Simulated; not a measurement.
Program: an electronic-structure code. Geometries: PBE0-D4/def2-TZVP. ΔE: electronic, gas phase. CCSD(T)/CBS adds triple-zeta CCSD(T) − MP2 to the extrapolated MP2 energy (def2 sets, frozen cores). Functionals use def2-TZVPP. Each species was taken in one conformer, which may not be the lowest.

Consider the redistribution: `CB[SiH](O)Cl` + `[CH3][Al]([AlH2])[SiH3]` → `CB[SiH]([SiH3])Cl` + `[CH3][Al]([OH])[AlH2]`.

`CB[SiH](O)Cl`:

Cartesian coordinates in Å:
```
C -1.658 0.084 -0.023
B -0.365 0.564 0.687
Si 1.476 0.031 0.087
O 1.640 -0.388 -1.493
Cl 1.766 -1.627 1.314
H -2.505 -0.074 0.649
H -1.940 0.950 -0.649
H -1.560 -0.766 -0.700
H -0.462 1.274 1.650
H 2.599 0.962 0.335
H 1.009 -1.011 -1.857
```

`[CH3][Al]([AlH2])[SiH3]`:

Z-matrix (Å, degrees):
```
C
Al 1 1.964
H 1 1.096 2 109.9
H 1 1.092 2 114.5 3 121.8
H 1 1.096 2 109.8 3 -116.4
Al 2 2.593 1 124.6 3 -121.8
Si 2 2.472 1 116.9 3 57.7
H 6 1.597 2 122.0 1 -90.3
H 6 1.597 2 122.2 1 91.2
H 7 1.493 2 114.8 1 8.0
H 7 1.494 2 111.4 1 129.9
H 7 1.495 2 110.2 1 -112.7
```

`CB[SiH]([SiH3])Cl`:

```xyz
13

C     0.697    2.232    0.045
B    -0.400    1.198    0.389
Si   -0.775   -0.441   -0.705
Si   -0.009   -2.362    0.404
Cl    0.178   -0.380   -2.553
H     0.501    3.239    0.423
H     1.576    1.874    0.611
H     1.000    2.266   -1.002
H    -1.014    1.295    1.418
H    -2.232   -0.600   -0.973
H    -0.727   -2.518    1.699
H     1.447   -2.235    0.677
H    -0.242   -3.568   -0.433
```

`[CH3][Al]([OH])[AlH2]`:

```xyz
10

C    -1.166   -1.362    0.607
Al    0.252   -0.319   -0.234
O     1.346   -1.233   -1.176
Al    0.555    2.258   -0.016
H    -1.074   -2.425    0.372
H    -1.148   -1.252    1.697
H    -2.155   -1.026    0.278
H     2.088   -0.855   -1.642
H     1.468    2.922    1.114
H    -0.165    3.291   -0.999
```

```
                  species  PBE-D4 energy (Eh)
           `CB[SiH](O)Cl`          -891.13055
`[CH3][Al]([AlH2])[SiH3]`          -816.78839
      `CB[SiH]([SiH3])Cl`         -1106.44663
  `[CH3][Al]([OH])[AlH2]`          -601.48955
```

(1) Work out ΔE.

Largest T1 diagnostic among the species: 0.012.

Results:

(1) ΔE = (-1106.44663) + (-601.48955) − (-891.13055) − (-816.78839) = -0.01724 Eh = -45.3 kJ/mol. CCSD(T)/CBS gives -45.0 kJ/mol.

In def2-TZVPP, CCSD(T) changes the Hartree–Fock value by −7.8 kJ/mol (the triples alone add −1.0 kJ/mol) and MP2 changes it by −12.0 kJ/mol.

Wall times of runs on species here (10 to 13 atoms): PBE-D4/def2-TZVPP single point (4 runs), 2.8 to 3.6 s each on 2 to 4 threads; PBE0-D4/def2-TZVPP single point (4 runs), 3.4 to 4.8 s each on 2 to 4 threads; PBE0-D4/def2-TZVP relaxation (4 runs), 48 s to 3.6 min each on 2 to 4 threads; CCSD(T)/def2-TZVPP single point (4 runs), 95 s to 4.5 min each on 2 to 4 threads; PBE0-D4/def2-TZVP vibrational analysis, 2.6 min on 2 threads. The processor was Arm Neoverse V1. The hosts were shared with other jobs. The program was a development build.
